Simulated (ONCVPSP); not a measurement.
## Pseudopotential generation for gallium: ONCV, PBE, scalar-relativistic.

ONCVPSP 4.0.1 was run on this input:

```
# ATOM AND REFERENCE CONFIGURATION
# atsym  z   nc   nv     iexc    psfile
  Ga 31.00    3    5        4      upf
#
#   n    l    f
    1    0    2.00
    2    0    2.00
    2    1    6.00
    3    0    2.00
    3    1    6.00
    3    2   10.00
    4    0    2.00
    4    1    1.00
#
# PSEUDOPOTENTIAL AND OPTIMIZATION
# lmax
    3
#
#   l,   rc,      ep,       ncon, nbas, qcut
    0    1.05    0.00    4    9   12.20
    1    1.30    0.00    4    8   10.20
    2    1.35    0.00    4    8   14.10
    3    1.25    0.18    4    9   10.00
#
# LOCAL POTENTIAL
# lloc, lpopt,  rc(5),   dvloc0
    4    5    0.80    6.00
#
# VANDERBILT-KLEINMAN-BYLANDER PROJECTORs
# l, nproj, debl
    0    2    1.20
    1    2    2.50
    2    2    3.00
    3    2    2.10
#
# MODEL CORE CHARGE
# icmod, fcfact, rcfact
    3    5.00    1.20
#
# LOG DERIVATIVE ANALYSIS
# epsh1, epsh2, depsh
   -7.00    5.00    0.04
#
# OUTPUT GRID
# rlmax, drl
    6.00    0.01
#
# TEST CONFIGURATIONS
# ncnf
    4
# nvcnf
#   n    l    f
    5
    3    0    2.00
    3    1    6.00
    3    2   10.00
    4    0    2.00
    4    1    0.00
#
    5
    3    0    2.00
    3    1    6.00
    3    2   10.00
    4    0    1.00
    4    1    0.00
#
    5
    3    0    2.00
    3    1    6.00
    3    2   10.00
    4    0    0.00
    4    1    0.00
#
    5
    3    0    2.00
    3    1    6.00
    3    2    9.00
    4    0    2.00
    4    1    1.00
#
```

Command:

```bash
oncvpsp.x < Ga.dat > Ga.out
```

Output (shortened: citation, most of the input echo, consistency checks and plot data are left out):

```
ONCVPSP  (Optimized Norm-Conservinng Vanderbilt PSeudopotential)
scalar-relativistic version 4.0.1

#   n    l    f        energy (Ha)
    1    0    2.00    -3.7594425E+02
    2    0    2.00    -4.6389588E+01
    2    1    6.00    -4.0381495E+01
    3    0    2.00    -5.4435284E+00
    3    1    6.00    -3.6330117E+00
    3    2   10.00    -7.0391502E-01
    4    0    2.00    -3.2885947E-01
    4    1    1.00    -9.4783800E-02

Reference configufation results
  iterations    31
  all-electron total energy (Ha)   -1.94393780D+03

Begin loop to  construct optimized pseudo wave functions
and semi-local pseudopoentials for all angular momenta

Calculating optimized projector #   1

 for l=   0

    Fraction of norm inside rc  0.933130
    Optimizing pswf for qcut=  12.19 a_B^-1,  ecut=  74.35 Ha
    Residual kinetic energy error=  1.83D-06 Ha

    Energy error per electron        Cutoff
         Ha          eV             Ha
         0.01000     0.27211       39.61
         0.00100     0.02721       51.97
         0.00010     0.00272       61.56
         0.00001     0.00027       68.44

Calculating optimized projector #   2

 for l=   0

    Fraction of norm inside rc  0.039624
    Optimizing pswf for qcut=  12.19 a_B^-1,  ecut=  74.35 Ha
    Residual kinetic energy error=  1.21D-06 Ha

    Energy error per electron        Cutoff
         Ha          eV             Ha
         0.01000     0.27211       24.92
         0.00100     0.02721       45.44
         0.00010     0.00272       57.67
         0.00001     0.00027       66.60

Calculating optimized projector #   1

 for l=   1

    Fraction of norm inside rc  0.969986
    Optimizing pswf for qcut=  10.18 a_B^-1,  ecut=  51.87 Ha
    Residual kinetic energy error=  1.37D-05 Ha

    Energy error per electron        Cutoff
         Ha          eV             Ha
         0.01000     0.27211       34.71
         0.00100     0.02721       41.75
         0.00010     0.00272       47.04
         0.00001     0.00027       55.15

Calculating optimized projector #   2

 for l=   1

    Fraction of norm inside rc  0.028621
    Optimizing pswf for qcut=  10.18 a_B^-1,  ecut=  51.87 Ha
    Residual kinetic energy error=  2.78D-06 Ha

    Energy error per electron        Cutoff
         Ha          eV             Ha
         0.01000     0.27211       24.10
         0.00100     0.02721       34.27
         0.00010     0.00272       42.30
         0.00001     0.00027       48.46

   Wellstate for l =  2  n =  5
     eigenvalue =   2.2961
     asymptotic potential =   2.7961
     half-point radius =  3.1617

Calculating optimized projector #   1

 for l=   2

    Fraction of norm inside rc  0.887725
    Optimizing pswf for qcut=  14.10 a_B^-1,  ecut=  99.45 Ha
    Residual kinetic energy error=  2.63D-08 Ha

    Energy error per electron        Cutoff
         Ha          eV             Ha
         0.01000     0.27211       58.38
         0.00100     0.02721       68.99
         0.00010     0.00272       77.93
         0.00001     0.00027       85.33

Calculating optimized projector #   2

 for l=   2

    Fraction of norm inside rc  0.091157
    Optimizing pswf for qcut=  14.10 a_B^-1,  ecut=  99.45 Ha
    Residual kinetic energy error=  8.01D-08 Ha

    Energy error per electron        Cutoff
         Ha          eV             Ha
         0.01000     0.27211       55.36
         0.00100     0.02721       68.25
         0.00010     0.00272       78.61
         0.00001     0.00027       86.86

   Wellstate for l =  3  n =  4
     eigenvalue =   0.1800
     asymptotic potential =   0.6800
     half-point radius = 15.0733

   Wellstate for l =  3  n =  5
     eigenvalue =   2.2800
     asymptotic potential =   2.7800
     half-point radius =  3.7011

Calculating optimized projector #   1

 for l=   3

    Fraction of norm inside rc  0.000015
    Optimizing pswf for qcut=   9.98 a_B^-1,  ecut=  49.84 Ha
    Residual kinetic energy error=  1.02D-09 Ha

    Energy error per electron        Cutoff
         Ha          eV             Ha
         0.01000     0.27211        0.37
         0.00100     0.02721        0.85
         0.00010     0.00272        2.08
         0.00001     0.00027        6.52

Calculating optimized projector #   2

 for l=   3

    Fraction of norm inside rc  0.037894
    Optimizing pswf for qcut=   9.98 a_B^-1,  ecut=  49.84 Ha
    Residual kinetic energy error=  1.11D-05 Ha

    Energy error per electron        Cutoff
         Ha          eV             Ha
         0.01000     0.27211       15.60
         0.00100     0.02721       29.64
         0.00010     0.00272       41.28
         0.00001     0.00027       50.39

Construct Vanderbilt / Kleinmman-Bylander projectors

B matrix Hermiticity error, ll=   0
   1   2    7.6786E-04

  Orthonormal projector coefficients  1.9217E+01  2.0219E+00

B matrix Hermiticity error, ll=   1
   1   2    3.0792E-04

  Orthonormal projector coefficients -2.4312E+00 -6.7247E-01

B matrix Hermiticity error, ll=   2
   1   2   -3.5364E-04

  Orthonormal projector coefficients -1.1941E+01 -3.4594E+00

B matrix Hermiticity error, ll=   3
   1   2    2.9485E-07

  Orthonormal projector coefficients -4.7780E+00 -8.6047E-01

Model core correction analysis
  based on d2Exc/dn_idn_j

d2excae - all-electron derivatives

   -4.524654D-02   -4.219941D-02   -3.249989D-02   -2.267086D-03
   -8.816900D-04
   -4.219956D-02   -4.082531D-02   -3.209335D-02   -2.651579D-03
   -9.958199D-04
   -3.250021D-02   -3.209354D-02   -3.047205D-02   -5.957693D-03
   -2.348697D-03
   -2.266937D-03   -2.651326D-03   -5.956985D-03   -3.252014D-02
   -2.437352D-02
   -8.816791D-04   -9.957763D-04   -2.348232D-03   -2.437046D-02
   -2.832252D-02

d2excps - pseudofunction derivatives with no core correction

   -5.364361D-02   -4.332010D-02   -3.332551D-02   -3.174563D-03
   -1.065816D-03
   -4.332159D-02   -4.103032D-02   -3.415784D-02   -2.823510D-03
   -1.057421D-03
   -3.332601D-02   -3.415795D-02   -3.143558D-02   -5.809166D-03
   -2.343003D-03
   -3.174540D-03   -2.823268D-03   -5.808456D-03   -3.255772D-02
   -2.437706D-02
   -1.065868D-03   -1.057381D-03   -2.342537D-03   -2.437400D-02
   -2.832382D-02

rms 2nd derivative error    1.851605E-03

rmatch, rhocmatch    0.3333   83.5844

Teter function model core charge with specified parameters

d2excps - pseudofunction derivatives with core correction

   -4.330305D-02   -4.060620D-02   -3.299917D-02   -2.399345D-03
   -9.554687D-04
   -4.060625D-02   -3.983971D-02   -3.391101D-02   -2.621561D-03
   -1.010159D-03
   -3.299931D-02   -3.391111D-02   -3.134482D-02   -5.785477D-03
   -2.333566D-03
   -2.399200D-03   -2.621310D-03   -5.784767D-03   -3.249963D-02
   -2.436886D-02
   -9.554585D-04   -1.010116D-03   -2.333100D-03   -2.436580D-02
   -2.832195D-02

rms 2nd derivative error    8.438333E-04

Pseudoatom total energy -251.061361

Diagnostic tests using Vanderbilt-Kleinman-Bylander pseudopotentials
  1 or more projectors used as specified by nproj input data

   l    rcore       rmatch      e in        delta e   norm test  slope test

   0   1.0511546   1.0830699  -5.4435284   0.0000773   1.0001119   1.0001079
   0   1.0511546   1.0830699  -0.3288595   0.0000215   1.0001250   1.0000727

   1   1.3037487   1.3433333  -3.6330117  -0.0000113   1.0002966   1.0002836
   1   1.3037487   1.3433333  -0.0947838   0.0000047   1.0000480   1.0000434

   2   1.3513933   1.3924246  -0.7039150  -0.0000051   1.0001635   1.0001792
   2   1.3513933   1.3924246   2.2960850   0.0000682   1.0002061   1.0002061

   3   1.2502821   1.2882434   0.1800000   0.0000496   1.0000629   1.0000629
   3   1.2502821   1.2882434   2.2800000   0.0000987   1.0001241   1.0001241

 Testing for bound ghosts
   n   l    E NL Schr. Eq   E Basis Diag.   E Cutoff

   1   0       -5.443451       -5.443447    317.02
   2   0       -0.328838       -0.099474    317.02

   2   1       -3.633023       -3.633019    179.30
   3   1       -0.094779        0.086915    179.30

   3   2       -0.703920       -0.703410    189.04

 Testing for highly-localized positive-energy ghosts
       l    <radius>/rc     E Basis Diag.   E Cutoff

Test configuration 0

   n   l     f        eae           eps        diff
   1   0  2.0000 -375.94425129
   2   0  2.0000  -46.38958798
   2   1  6.0000  -40.38149478
   3   0  2.0000   -5.44352838   -5.44345105    7.73D-05
   3   1  6.0000   -3.63301169   -3.63302294   -1.13D-05
   3   2 10.0000   -0.70391502   -0.70392008   -5.05D-06
   4   0  2.0000   -0.32885947   -0.32883799    2.15D-05
   4   1  1.0000   -0.09478380   -0.09477912    4.68D-06

    Total energies and differences
      AE_ref= -1.94393780D+03  AE_tst= -1.94393780D+03  dif=  0.00D+00
      PS_ref= -2.51061361D+02  PS_tst= -2.51061361D+02  dif=  5.97D-13
      PSP excitation error= -5.97D-13

Test configuration 1

   n   l     f        eae           eps        diff
   1   0  2.0000 -376.25088414
   2   0  2.0000  -46.69347132
   2   1  6.0000  -40.68571976
   3   0  2.0000   -5.74784119   -5.74775891    8.23D-05
   3   1  6.0000   -3.93746457   -3.93748186   -1.73D-05
   3   2 10.0000   -1.00775638   -1.00789443   -1.38D-04
   4   0  2.0000   -0.60019325   -0.60014696    4.63D-05

    Total energies and differences
      AE_ref= -1.94393780D+03  AE_tst= -1.94372876D+03  dif=  2.09D-01
      PS_ref= -2.51061361D+02  PS_tst= -2.50852308D+02  dif=  2.09D-01
      PSP excitation error= -1.61D-05

Test configuration 2

   n   l     f        eae           eps        diff
   1   0  2.0000 -376.70002363
   2   0  2.0000  -47.13262576
   2   1  6.0000  -41.12570041
   3   0  2.0000   -6.19075951   -6.19153805   -7.79D-04
   3   1  6.0000   -4.38038008   -4.38090219   -5.22D-04
   3   2 10.0000   -1.44638641   -1.44727907   -8.93D-04
   4   0  1.0000   -0.95804225   -0.95794948    9.28D-05

    Total energies and differences
      AE_ref= -1.94393780D+03  AE_tst= -1.94295231D+03  dif=  9.85D-01
      PS_ref= -2.51061361D+02  PS_tst= -2.50075841D+02  dif=  9.86D-01
      PSP excitation error= -2.96D-05

Test configuration 3

psatom: WARNING lschvkbb convergence error n,l,iter=   3   1   4
ea(ii),et,emin,emax -1.031125E-01 -1.134238E-01 -1.134238E-01 -1.134238E-01
run_config: WARNING for fully non-local PS atom, stg. 1
 WARNING no output for configuration 4

Test configuration 4

   n   l     f        eae           eps        diff
   1   0  2.0000 -376.65597629
   2   0  2.0000  -47.13414240
   2   1  6.0000  -41.12311704
   3   0  2.0000   -6.13121378   -6.12927831    1.94D-03
   3   1  6.0000   -4.31280520   -4.30931579    3.49D-03
   3   2  9.0000   -1.35660390   -1.34836269    8.24D-03
   4   0  2.0000   -0.71014855   -0.71055940   -4.11D-04
   4   1  1.0000   -0.40841564   -0.40853248   -1.17D-04

    Total energies and differences
      AE_ref= -1.94393780D+03  AE_tst= -1.94292000D+03  dif=  1.02D+00
      PS_ref= -2.51061361D+02  PS_tst= -2.50046903D+02  dif=  1.01D+00
      PSP excitation error=  3.34D-03
```

The run took about 7.9 s on one core of a shared server CPU.
